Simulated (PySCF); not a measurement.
UHF on At⁺ (astatine, charge +1)

Configuration: [Xe] 4f14 5d10 6s1 6p4 6d1, one real determinant (an excited configuration). Computed with PySCF 2.14 in aug-cc-pwCVDZ-PP with ECP60MDF (6s5p4d1f, 48 functions), with a scalar-relativistic core potential.

* Total energy: -260.192591 hartree
* One-electron energy: -442.3453 hartree
* Hartree (Coulomb) energy: 200.1850 hartree
* Exchange energy: -18.0323 hartree
* ⟨S²⟩: 6.0098
* ⟨L²⟩: 8.005
* Sum of ⟨r⟩: 33.53 bohr
* Sum of ⟨r²⟩: 65.52 bohr²
* Traceless quadrupole moment −½Σ⟨3z² − r²⟩ along its main axis: 1.15 e·bohr²

| shell | electrons | mean orbital energy (hartree) | spread (hartree) | rms radius, mean of both spins (bohr) |
| --- | --- | --- | --- | --- |
| 5s α | 1 | -8.31608 | 0 | 0.852 |
| 5s β | 1 | -8.27143 | 0 | 0.852 |
| 5p α | 3 | -5.60331 | 0.02158 | 0.959 |
| 5p β | 3 | -5.57238 | 0.00063 | 0.959 |
| 5d α | 5 | -2.32206 | 0.03124 | 1.19 |
| 5d β | 5 | -2.28332 | 0.00917 | 1.19 |
| 6s α | 1 | -1.46688 | 0 | 2.06 |
| 6p α | 3 | -0.83290 | 0.05830 | 2.57 |
| 6p β | 1 | -0.64253 | 0 | 2.57 |
| 6d α | 1 | -0.29029 | 0 | 3.71 |

⟨L²⟩ = 8.01 against 12 for a pure F term, so this real determinant mixes terms. Energies and moments cover only the electrons outside the core potential. Spin-orbit coupling is strong in this species (close to jj coupling), so the high-spin LS determinant is a model state, not a physical level. The outer electron is Rydberg-like, and this basis confines it to a smaller radius and binds it less than a complete one would.
